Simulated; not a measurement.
An input meant for B(OEt)3 (C₆H₁₅BO₃) (charge 0, singlet; atoms displaced at random, 0.15 Å in each coordinate).

```yaml
crystal:
  periodic: [false, false, false]
  atoms:
    - {symbol: B, position_ang: [-0.253944, -0.913007, -1.612714]}
    - {symbol: O, position_ang: [0.851038, -0.627314, 1.836721]}
    - {symbol: C, position_ang: [2.471004, 0.841644, 3.428848]}
    - {symbol: C, position_ang: [5.664874, 0.765708, 1.965212]}
    - {symbol: H, position_ang: [2.013985, 2.980379, 3.752499]}
    - {symbol: H, position_ang: [2.272909, -0.192837, 5.728601]}
    - {symbol: H, position_ang: [7.058193, 2.577749, 3.796274]}
    - {symbol: H, position_ang: [7.325307, -1.303268, 1.428402]}
    - {symbol: H, position_ang: [4.918465, 2.476000, -0.744801]}
    - {symbol: O, position_ang: [0.629108, 2.370673, -2.548449]}
    - {symbol: C, position_ang: [-0.111650, 4.307985, -1.635931]}
    - {symbol: C, position_ang: [-3.570728, 5.176461, 0.058821]}
    - {symbol: H, position_ang: [1.856433, 5.589706, 0.036873]}
    - {symbol: H, position_ang: [0.258499, 6.262590, -3.130537]}
    - {symbol: H, position_ang: [-3.530426, 8.099281, 0.901426]}
    - {symbol: H, position_ang: [-4.914765, 5.376155, -0.895704]}
    - {symbol: H, position_ang: [-3.309907, 4.001299, 2.032204]}
    - {symbol: O, position_ang: [-0.794298, -2.553928, -3.239527]}
    - {symbol: C, position_ang: [-0.791883, -4.935157, -2.108570]}
    - {symbol: C, position_ang: [-3.717565, -6.998499, -1.195241]}
    - {symbol: H, position_ang: [-0.517737, -6.700460, -3.724837]}
    - {symbol: H, position_ang: [1.212023, -6.480205, -0.701408]}
    - {symbol: H, position_ang: [-3.664140, -8.975533, 0.794759]}
    - {symbol: H, position_ang: [-4.204456, -4.925964, 1.096037]}
    - {symbol: H, position_ang: [-6.075923, -6.070312, -1.619774]}
basis:
  gaussian: {orbitals: "6-31G*"}
hamiltonian: {xc: {name: revPBE0}, dispersion: d3bjatm, pseudopotentials: {relativity: none}}
scf: {omitted_lower_state_checks: [starts]}
output: {forces: true}
```

```sh
$ dft run in.yaml --threads 2 --pin off --events-out ev --progress --plain --max-ram 32768MiB --backend cuda --devices 0, --max-vram 18GiB
```

It prints (some lines left out):

```
Functional definition: revPBE0
1901 factors; integrals over basis functions are off by at most 7.6e-4 eV
mean field evaluation 1: about -13056.7464 eV, gradient 1.5e2 eV
mean field evaluation 2: about -11373.1409 eV, gradient 3.4e2 eV
mean field evaluation 4: about -12371.4736 eV, gradient 2.9e2 eV
mean field evaluation 8: about -13155.3891 eV, gradient 2.3e1 eV
mean field evaluation 16: about -13160.8767 eV, gradient 8.7e-1 eV
mean field evaluation 32: about -13161.0627 eV, gradient 1.0e-2 eV
mean field -13161.06270612 eV, -483.6601335611 hartree, gradient 2.5e-6 eV, S^2 0.000000; 0 other end points of the search recorded, 0 dependent functions left out
reference -13161.06282683 eV, -483.6601379971 hartree; 40, 40 occupied and 140, 140 virtual orbitals, 1901 factors
Total energy: -13161.61423041 eV, -483.6804017052 hartree
Atom 0 at    -0.253944    -0.913007    -1.612714 Å, force    -0.643497    -2.062681    -2.014131 eV/Å
Atom 1 at     0.851038    -0.627314     1.836721 Å, force     0.857694     0.849470     0.784626 eV/Å
Atom 2 at     2.471004     0.841644     3.428848 Å, force    -1.464701     1.012265     1.335987 eV/Å
Atom 3 at     5.664874     0.765708     1.965212 Å, force     1.566727    -0.279457     0.236150 eV/Å
Atom 4 at     2.013985     2.980379     3.752499 Å, force     0.537963    -2.776716    -0.411469 eV/Å
Atom 5 at     2.272909    -0.192837     5.728601 Å, force     0.174285     0.907069    -1.895828 eV/Å
Atom 6 at     7.058193     2.577749     3.796274 Å, force    -0.677069    -0.966911    -0.921422 eV/Å
Atom 7 at     7.325307    -1.303268     1.428402 Å, force    -1.131291     1.478661     0.396643 eV/Å
Atom 8 at     4.918465     2.476000    -0.744801 Å, force     0.040562    -0.203421     0.374072 eV/Å
Atom 9 at     0.629108     2.370673    -2.548449 Å, force    -1.470987     4.174696     1.929994 eV/Å
Atom 10 at    -0.111650     4.307985    -1.635931 Å, force     1.902503    -2.560555    -2.300256 eV/Å
Atom 11 at    -3.570728     5.176461     0.058821 Å, force    -2.090443     0.600086    -0.461055 eV/Å
Atom 12 at     1.856433     5.589706     0.036873 Å, force    -0.480755    -0.373391    -0.684727 eV/Å
Atom 13 at     0.258499     6.262590    -3.130537 Å, force    -0.026933    -1.438712     1.115013 eV/Å
Atom 14 at    -3.530426     8.099281     0.901426 Å, force     0.042656    -0.636326    -0.222064 eV/Å
Atom 15 at    -4.914765     5.376155    -0.895704 Å, force     2.813170    -0.924148     2.594385 eV/Å
Atom 16 at    -3.309907     4.001299     2.032204 Å, force    -0.683966     0.922225    -1.945307 eV/Å
Atom 17 at    -0.794298    -2.553928    -3.239527 Å, force     0.695040     0.047590     2.936250 eV/Å
Atom 18 at    -0.791883    -4.935157    -2.108570 Å, force     1.013669    -0.224902    -2.009925 eV/Å
Atom 19 at    -3.717565    -6.998499    -1.195241 Å, force    -1.752028    -0.051742     1.102176 eV/Å
Atom 20 at    -0.517737    -6.700460    -3.724837 Å, force    -0.362897     1.910071     1.542657 eV/Å
Atom 21 at     1.212023    -6.480205    -0.701408 Å, force    -0.679231     0.524231    -0.378316 eV/Å
Atom 22 at    -3.664140    -8.975533     0.794759 Å, force    -0.121065     1.232460    -1.162399 eV/Å
Atom 23 at    -4.204456    -4.925964     1.096037 Å, force     0.029474    -0.403054    -0.417579 eV/Å
Atom 24 at    -6.075923    -6.070312    -1.619774 Å, force     1.911119    -0.756810     0.476525 eV/Å
Dipole moment:    -0.124734     0.444671     0.571593 e Å
Checks for a lower state left out: starts
```

In this input the geometry is stretched to more than twice its size. The calculation finished and met its thresholds. The result belongs to that input, not to the species as meant.

The 6-31G sets use Cartesian d functions.

Timing: the calculation behind this (25 atoms in its input) took 9.5 s of wall time on one NVIDIA H100 GPU, with 2 threads of AMD EPYC 7R13. The host and GPU were shared, and the program was a development build.
